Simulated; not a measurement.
The numbers below are computed, except where a source is named.
Ho, configuration [Xe] 4f11 7s2 (not the ground configuration). Level of theory: Dirac Kohn-Sham, PBE, spin-unpolarised, spherical densities, point nucleus; open shells are shared between the two j in proportion to 2j + 1 (a radial shooting solver on a logarithmic mesh with Libxc functionals).

Spin-orbit splittings of the eigenvalues, e(l+1/2) - e(l-1/2), with zeta = 2 splitting/(2l+1) and mean radii in bohr:

| shell | occ. | splitting (eV) | zeta (eV) | <r> j=l-1/2 | <r> j=l+1/2 |
|---|---|---|---|---|---|
| 2p | 6 | 857.0 | 571.3 | 0.07290 | 0.08007 |
| 3p | 6 | 179.0 | 119.3 | 0.2191 | 0.2326 |
| 3d | 10 | 39.11 | 15.64 | 0.2054 | 0.2095 |
| 4p | 6 | 40.13 | 26.75 | 0.5286 | 0.5596 |
| 4d | 10 | 7.279 | 2.912 | 0.5902 | 0.6013 |
| 4f | 11 | 0.9792 | 0.2798 | 0.8349 | 0.8542 |
| 5p | 6 | 5.034 | 3.356 | 1.440 | 1.546 |

Timing: the calculation behind this took 0.3 s (wall time) on one thread (processor not recorded).
